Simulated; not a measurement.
Reaction (redistribution): `C[CH](C)[AlH][NH2]` + `C[SiH](O)S` → `C[CH](C)[AlH][SH]` + `C[SiH](N)O`

Computed with an electronic-structure code on PBE0-D4/def2-TZVP structures; ΔE is electronic, products minus reactants. CCSD(T)/CBS adds triple-zeta CCSD(T) − MP2 to the extrapolated MP2 energy (def2 sets, frozen cores). Functionals use def2-TZVPP. B3LYP here is the variant with VWN-RPA as its local correlation; programs differ in this. HSE06 is defined as in plane-wave codes. One conformer a species, not always the lowest.

| level | ΔE (kJ/mol) | difference from CCSD(T)/CBS |
| --- | --- | --- |
| LDA (SPW92) | -17.6 | 1.8 |
| PBE-D4 | -14.5 | 4.9 |
| revPBE-D4 | -14.1 | 5.3 |
| BLYP-D4 | -13.0 | 6.4 |
| r2SCAN-D4 | -17.0 | 2.4 |
| PBE0-D4 | -18.2 | 1.2 |
| B3LYP-D4 | -16.2 | 3.2 |
| r2SCANh-D4 | -18.1 | 1.3 |
| r2SCAN0-D4 | -19.7 | -0.3 |
| HSE06-D4 | -18.3 | 1.1 |
| BHLYP-D4 | -20.2 | -0.8 |
| CAM-B3LYP-D4 | -17.6 | 1.8 |
| ωB97X-V | -17.6 | 1.8 |
| ωB97M-V | -18.2 | 1.2 |
| B2PLYP | -17.3 | 2.1 |
| PBE-QIDH | -20.2 | -0.8 |
| PBE | -14.6 | 4.8 |
| revPBE | -13.4 | 6.0 |
| r2SCAN | -16.9 | 2.5 |
| PBE0 | -18.2 | 1.2 |
| B3LYP | -16.4 | 3.0 |
| r2SCANh | -18.0 | 1.4 |
| r2SCAN0 | -19.6 | -0.2 |
| HSE06 | -18.4 | 1.0 |
| BHLYP | -20.4 | -1.0 |
| CAM-B3LYP | -17.6 | 1.8 |
| LC-ωPBE | -17.9 | 1.5 |
| RPA@PBE/def2-TZVPP | -17.8 | 1.6 |
| HF/def2-SVP | -22.7 | -3.3 |
| CCSD/def2-SVP | -15.9 | 3.5 |
| CCSD(T)/def2-SVP | -15.1 | 4.3 |
| HF/def2-TZVPP | -24.5 | -5.1 |
| MP2/def2-TZVPP | -18.4 | 1.0 |
| CCSD/def2-TZVPP | -20.0 | -0.6 |
| CCSD(T)/def2-TZVPP | -19.3 | 0.1 |
| MP2/def2-QZVPP | -18.4 | 1.0 |
| SCS-MP2/def2-QZVPP | -18.2 | 1.2 |
| HF/CBS(def2) | -24.1 | -4.7 |
| MP2/CBS(def2) | -18.6 | 0.8 |
| CCSD/CBS(def2) | -20.1 | -0.7 |
| CCSD(T)/CBS | -19.4 | 0 |

Largest T1 diagnostic among the species: 0.011.

Leaving LDA and LC-ωPBE aside and taking each functional with its dispersion term where it has one, the values spread over 7.2 kJ/mol, from PBE-QIDH to BLYP-D4. LDA lies −3.1 kJ/mol from PBE without D4. In def2-TZVPP, CCSD(T) changes the Hartree–Fock value by +5.2 kJ/mol (the triples alone add +0.7 kJ/mol) and MP2 changes it by +6.1 kJ/mol. From PBE to PBE0 (25 % exact exchange), in def2-TZVPP and without D4, ΔE moves by −3.6 kJ/mol.

CCSD(T)/CBS has its own doubt, a few kJ/mol and more with outer-core shells, so smaller differences from it don't rank the levels.

Wall times of runs on species here (10 to 15 atoms): BLYP-D4/def2-TZVPP single point (4 runs), 2.5 to 7 s each on 2 to 4 threads, plus one NVIDIA H100 GPU for one of the runs; CAM-B3LYP-D4/def2-TZVPP single point (4 runs), 4 to 13 s each on 2 to 4 threads, plus one NVIDIA H100 GPU for one of the runs; wB97X-V/def2-TZVPP single point (4 runs), 10 to 13 s each on 2 to 4 threads, plus one NVIDIA H100 GPU for one of the runs; PBE0-D4/def2-TZVP vibrational analysis (4 runs), 2.5 to 4.6 min each on 2 to 4 threads, plus one NVIDIA H100 GPU for one of the runs. They ran on various AMD EPYC and Arm Neoverse processors (where recorded). Some hosts and some GPUs were shared, so the times are rough. The program was a development build.
